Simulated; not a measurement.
One start relaxed at several levels (unnamed code in def2-TZVP; PBE unrestricted, r2SCAN unrestricted, B3LYP (VWN5) unrestricted, PBE0 unrestricted): [Cl4HSi2]+, multiplicity 1.

```xyz
7

Cl     2.1302    -1.9557    -0.1408
Si     1.2832    -0.1925     0.0774
Cl     2.5061     1.3159     0.4739
Si    -1.1044     0.1045    -0.1718
Cl    -1.9479    -0.7737     1.4092
Cl    -1.4391     2.0935    -0.2252
H     -1.4281    -0.5919    -1.4227
```
Charge +1, spin multiplicity 1.

Bonds are judged by distance (1.2 times the sum of covalent radii, 1.32 for bridging hydrogen, 1.5 where pieces are held stiffly; atoms across a flat four-ring of two O, N, S or halogen bridges, and doubly bridged s-block atoms, are not joined).

| level | first stationary point | lowering from it (kcal/mol) | final structure | point group | Cl–Si bonds (Å) | Si–Si bonds (Å) | Si–H bonds (Å) | lowest mode (cm⁻¹) | rough cost (core-s, shared machine) |
|---|---|---|---|---|---|---|---|---|---|
| PBE | very flat minimum (lowest mode 8 cm⁻¹; its symmetry is not resolved) | 0.0 | same bonds | C1 | 1.993 to 2.027 | 2.412 | 1.482 | 8 | 800 |
| r2SCAN | very flat minimum (lowest mode 12 cm⁻¹; its symmetry is not resolved) | 0.0 | same bonds | C1 | 1.976 to 2.018 | 2.389 | 1.470 | 12 | 1000 |
| B3LYP (VWN5) | very flat minimum (lowest mode 5 cm⁻¹; its symmetry is not resolved) | 0.0 | same bonds | Cs | 1.985 to 2.017 | 2.424 | 1.467 | 5 | 1000 |
| PBE0 | very flat minimum (lowest mode 6 cm⁻¹; its symmetry is not resolved) | 0.0 | same bonds | C1 | … | … | … | 6 | 1000 |

Q: Estimate the withheld PBE0 entries.

A: 
- PBE0, Cl–Si bonds (Å): 1.972 to 2.009
- PBE0, Si–Si bonds (Å): 2.400
- PBE0, Si–H bonds (Å): 1.471

No other multiplicity that converged ends lower. At the end point <S²> = 0.00.
